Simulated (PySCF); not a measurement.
Isomers of C4H11NSi2, one GFN2-xTB conformer each. Single-point energies are computed at PBE0/pcSseg-1 (PySCF, gas phase, no added dispersion term), electronic only.

```csv
SMILES,GFN2-xTB relative energy (kcal/mol)
C#C[SiH2][Si@H](C)NC,23.5
C[C@H](C#N)C([SiH3])[SiH3],0.0
```

Conformers: `[CH:1]#[C:2][SiH2:3][Si@H:4]([CH3:5])[NH:6][CH3:7]` with C2–Si3–Si4–C5 5°, Si3–Si4–N6–C7 -56°; `[CH3:1][C@H:2]([C:3]#[N:4])[CH:5]([SiH3:6])[SiH3:7]` with C1–C2–C5–Si6 -174°.

**Question.** What does PBE0/pcSseg-1 give for the same structures?

**Answer.** 
| SMILES | PBE0/pcSseg-1 E (Eh) | PBE0/pcSseg-1 (kcal/mol) | GFN2-xTB (kcal/mol) | point group |
| --- | --- | --- | --- | --- |
| C[C@H](C#N)C([SiH3])[SiH3] | -792.19911 | 0.0 | 0.0 | C1 |
| C#C[SiH2][Si@H](C)NC | -792.18694 | 7.6 | 23.5 | C1 |

Both levels put the same isomer lowest. As drawn, the lower has a C≡N group, which the higher lacks; the higher has a C≡C bond, an N–H bond and an Si–Si bond, which the lower lacks.

**Question.** Which frontier levels, dipoles and rotational constants go with these structures?

**Answer.** 
```json
{"SMILES": "C[C@H](C#N)C([SiH3])[SiH3]", "HOMO (eV, PBE0/pcSseg-1)": "-8.63", "LUMO (eV)": "0.07", "dipole (D)": "3.85", "A, B, C (MHz)": "1790, 1453, 1138"}
{"SMILES": "C#C[SiH2][Si@H](C)NC", "HOMO (eV, PBE0/pcSseg-1)": "-6.49", "LUMO (eV)": "-0.26", "dipole (D)": "1.39", "A, B, C (MHz)": "2686, 975.4, 804.8"}
```

Run times: of two timed runs behind this (PBE0/pcSseg-1 NMR shielding; inputs of 18 atoms), the shorter took 52 s of wall time and the longer 55 s, on one thread of Arm Neoverse N1 or Intel Xeon at 2.7 GHz. The hosts were shared, so the times are rough.
